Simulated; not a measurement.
A set of 12 reactions (group exchange), with CCSD(T)/CBS values in kJ/mol:

```csv
reaction,ΔE
`C[Si](C)(F)F` + `BF` → `C[Si](C)(F)BF` + H–F,198.1
`FCOB[SiH2]S` + `CCl` → `S[SiH2]BCCl` + `OCF`,107.9
`C[SiH2]/C(Cl)=C\F` + `[CH3][SnH2][F]` → `C[SiH2][SnH2][CH3]` + `F/C=C(\F)Cl`,148.8
`FCOB[SiH2]S` + H₂O → `[SiH3]S` + `OBOCF`,-157.5
`B[CH2][AlH][OH]` + `CF` → `[OH][AlH][CH2]F` + `BC`,62.8
`[SiH3][O][Ga]([Br])[Br]` + `FC1C=C1` → `[SiH3][O][GaH][Br]` + `FC1(Br)C=C1`,170.3
`[NH2][GaH][SeH]` + `[Cl][AlH][Cl]` → `[Cl][Al]([Cl])[SeH]` + `[NH2][GaH2]`,-11.4
`FB[SiH3]` + `B[SiH2]C` → `B[SiH](C)B[SiH3]` + H–F,135.9
`[SiH3][SiH2]O[SiH2]S` + `BCOC` → `BC([SiH3])OC` + `[SiH3]O[SiH2]S`,-0.3
`BC(=N)CF` + CH₃SH → `BC(=N)CS` + `CF`,-15.9
`C=C[SiH2][S][AlH2]` + `F[SiH2][GeH3]` → `C=C[SiH](F)[GeH3]` + `[AlH2][S][SiH3]`,-2.0
`C[O][Al]([OH])[SH]` + `OCCCO` → `C[O][Al]([OH])[OH]` + `OCCCS`,-64.0
```

Program: an electronic-structure code. Geometries: PBE0-D4/def2-TZVP. ΔE: electronic, gas phase. CCSD(T)/CBS is the MP2 limit (def2-TZVPP, def2-QZVPP) plus CCSD(T) − MP2 in def2-TZVPP, frozen cores. This one scheme is used for every species. Double bonds are as drawn, so ΔE can hold a change between cis and trans. Functionals use def2-TZVPP. B3LYP here is the variant with VWN-RPA as its local correlation; programs differ in this. Elements past krypton have def2 core potentials. For Br, Ga, Ge, Se, Sn outer-core shells are correlated without core-valence functions, which leaves a few kJ/mol of doubt a bond. Scalar relativity is left out up to krypton. Each species was taken in one conformer, which may not be the lowest. Close contacts that the SMILES don't draw, and that count in the energies: Cl···B 2.14 Å in `S[SiH2]BCCl`; S···B 2.14 Å in `BC(=N)CS`.

Problem. Give the mean, mean absolute and largest difference (level minus CCSD(T)/CBS, kJ/mol) for: r2SCAN-D4, PBE0-D4, B3LYP-D4, B2PLYP, PBE, r2SCAN, PBE0, B3LYP, HF/def2-TZVPP, CCSD/def2-TZVPP, CCSD(T)/def2-TZVPP, SCS-MP2/def2-QZVPP, HF/CBS(def2), CCSD/CBS(def2). (Best estimate.)

Solution. The calculation gave: 
```tsv
level	mean	mean absolute	largest
r2SCAN-D4	-2.4	4.9	-12.0
PBE0-D4	-4.0	6.9	-22.8
B3LYP-D4	0.6	4.7	9.5
B2PLYP	2.4	6.0	19.0
PBE	-5.8	8.3	-27.3
r2SCAN	-2.1	5.2	-12.2
PBE0	-2.9	6.1	-23.8
B3LYP	2.9	9.4	23.8
HF/def2-TZVPP	14.9	22.4	50.4
CCSD/def2-TZVPP	2.4	5.4	10.1
CCSD(T)/def2-TZVPP	0.3	2.5	-7.7
SCS-MP2/def2-QZVPP	2.2	4.9	12.9
HF/CBS(def2)	15.3	22.6	50.3
CCSD/CBS(def2)	2.2	3.3	8.7
```

The largest T1 diagnostic in the set is 0.015, for `B[SiH](C)B[SiH3]` (customary mark 0.02).

CCSD(T)/CBS is a level of theory with its own doubt, and the functionals carry their triple-zeta basis error, so these figures describe this set and don't rank the functionals.

Wall times of runs on species here (2 to 15 atoms): PBE0-D4/def2-TZVPP single point (45 runs), 0.15 to 12 s each on 2 to 4 threads, plus one NVIDIA H100 GPU for 5 of the runs; r2SCAN-D4/def2-TZVPP single point (45 runs), 0.45 to 13 s each on 2 to 4 threads, plus one NVIDIA H100 GPU for 5 of the runs; PBE0-D4/def2-TZVP relaxation (45 runs), 0.76 s to 2.7 min each on 2 to 4 threads, plus one NVIDIA H100 GPU for 6 of the runs; PBE0-D4/def2-TZVP vibrational analysis (34 runs), 0.8 s to 3.5 min each on 2 to 4 threads, plus one NVIDIA H100 GPU for 2 of the runs. They ran on various AMD EPYC, Arm Neoverse and Intel Xeon processors (where recorded). Some hosts and some GPUs were shared, and the program was a development build.
